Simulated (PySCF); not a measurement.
Worked example: the barrier

An elementary step of CH7ClOSi, closed shell (CH₆OSi ([CH3][O][SiH3]) + HCl → SiH₃Cl ([SiH3][Cl]) + CH₄O ([CH3][OH]); bonds formed: Si1–Cl8, O2–H7; bonds broken: Si1–O2, H7–Cl8). “Start” is the structure reached by relaxing down from the saddle towards the reactants; PBE0-D4/def2-TZVP structures. The saddle:

```xyz
11
angstrom
Si -0.9564 0.2533 0.9436
O 0.6326 0.1282 0.0210
C 0.8973 -0.8054 -1.0347
H -0.8957 0.5255 2.3923
H -2.1611 0.6195 0.1700
H -1.0091 -1.2553 0.9032
H 0.8120 1.1032 -0.1556
Cl -0.2027 2.5464 0.5998
H 1.9758 -0.8771 -1.1626
H 0.4894 -1.7630 -0.7203
H 0.4179 -0.4755 -1.9567
```

Computed with PySCF 2.14 with density fitting (its default auxiliary sets; JK sets also for MP2 and CCSD(T)) (basis: def2-TZVPP and def2-QZVPP); correlated methods freeze the cores.

Energies in eV:

| quantity | saddle | start |
| --- | --- | --- |
| Hartree–Fock, triple zeta (X = 3) | -23546.07158 | -23547.23503 |
| Hartree–Fock, quadruple zeta (X = 4) | -23546.83493 | -23548.00143 |
| MP2 correlation, X = 3 | -20.80063 | -20.49077 |
| MP2 correlation, X = 4 | -22.46713 | -22.10296 |
| CCSD(T) correlation, X = 3 | -23.11639 | -22.84742 |

Problem. Work out the barrier at the basis limit: extrapolate Hartree–Fock as E(X) = E∞ + A exp(−7.88 √X) and the MP2 correlation as E(X) = E∞ + B X^−2.97 (the exponents that Neese and Valeev fitted for def2-TZVPP and QZVPP), then add CCSD(T) − MP2 in triple zeta.

Solution. Each step is linear, so take the differences first (saddle − start): Hartree–Fock 1.16345 (X = 3) and 1.16650 (X = 4); MP2 correlation -0.30986 and -0.36417; CCSD(T) correlation -0.26897.
Two points give E∞ = E(4) + w [E(4) − E(3)], with w = 1/(exp(7.88 (2 − √3)) − 1) = 0.1377 for Hartree–Fock and w = 1/((4/3)^2.97 − 1) = 0.7407 for the correlation.
Hartree–Fock: 1.16650 + 0.1377 × 0.00305 = 1.1669 eV.
MP2 correlation: -0.36417 + 0.7407 × (-0.05431) = -0.4044 eV.
CCSD(T) − MP2: -0.26897 − (-0.30986) = 0.0409 eV.
Sum: 1.1669 + (-0.4044) + 0.0409 = 0.8034 eV, or 18.53 kcal/mol. Plain CCSD(T) in triple zeta gives 0.8945 eV, so the larger basis shifts the result by -0.0911 eV.

No T1 diagnostic of these runs exceeds 0.011.

Hydrogen chloride, the by-product of chloride precursors, can attack films and sites by steps of this kind.

Labels in which every atom is bracketed show which atoms are joined, not bond orders.

For scale, one of the runs: CCSD(T)/def2-TZVPP, 244 basis functions, launched by `OMP_NUM_THREADS=4 python run.py`. Hardware: 4 CPU threads of an Arm Neoverse V1, shared host. Wall time 21 min; peak host memory 4.9 GiB.
